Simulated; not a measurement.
Reactions of CH$_{7}$NOSi$_{2}$ (`C=N[SiH2]O[SiH3]`).

Computed with an electronic-structure code on PBE0-D4/def2-TZVP structures; ΔE is electronic, products minus reactants. CCSD(T)/CBS is the MP2 limit (def2-TZVPP, def2-QZVPP) plus CCSD(T) − MP2 in def2-TZVPP, frozen cores. This one scheme is used for every species. Functionals use def2-TZVPP. def2 core potentials past Kr. For In outer-core shells are correlated without core-valence functions, which leaves a few kJ/mol of doubt a bond. One conformer a species, not always the lowest.

```json
{"reaction": "`C=N[SiH2]O[SiH3]` + `BO[SiH3]` → `[SiH3]O[SiH2]O[SiH3]` + `BN=C`", "CCSD(T)/CBS(def2) (kJ/mol)": "-58"}
{"reaction": "`C=N[SiH2]O[SiH3]` + `CC[SiH2]O` → `O[SiH2][SiH2]O[SiH3]` + `C=NCC`", "CCSD(T)/CBS(def2) (kJ/mol)": "?"}
{"reaction": "`C=N[SiH2]O[SiH3]` + `C[SiH2]N` → `C=N[SiH2]N` + `C[SiH2]O[SiH3]`", "CCSD(T)/CBS(def2) (kJ/mol)": "-1"}
{"reaction": "`C=N[SiH2]O[SiH3]` + `CF` → `FC[SiH2]O[SiH3]` + `C=N`", "CCSD(T)/CBS(def2) (kJ/mol)": "?"}
{"reaction": "`C=N[SiH2]O[SiH3]` + `B[SiH2]OC` → `CO[SiH2]O[SiH3]` + `B[SiH2]N=C`", "CCSD(T)/CBS(def2) (kJ/mol)": "-9"}
{"reaction": "`C=N[SiH2]O[SiH3]` + `[CH3][In]([F])[O][SiH3]` → `C=N[SiH2]C` + `[F][In]([O][SiH3])[O][SiH3]`", "CCSD(T)/CBS(def2) (kJ/mol)": "89"}
```

**Question.** Fill in the missing values. (Estimate.)

**Answer.** The program gave: `C=N[SiH2]O[SiH3]` + `CC[SiH2]O` → `O[SiH2][SiH2]O[SiH3]` + `C=NCC`: +111.0 kJ/mol; `C=N[SiH2]O[SiH3]` + `CF` → `FC[SiH2]O[SiH3]` + `C=N`: +68.1 kJ/mol.

Largest T1 diagnostic: 0.016, for `BN=C`.

Wall times of runs on species here (5 to 13 atoms): PBE0-D4/def2-TZVPP single point (19 runs), 0.55 to 9.5 s each on 2 to 4 threads, plus one NVIDIA H100 GPU for one of the runs; PBE0-D4/def2-TZVP vibrational analysis (17 runs), 7.5 s to 6.1 min each on 2 to 4 threads, plus one NVIDIA H100 GPU for one of the runs. They ran on various AMD EPYC, Arm Neoverse and Intel Xeon processors (where recorded). Some hosts and some GPUs were shared, so the times are rough. The program was a development build.
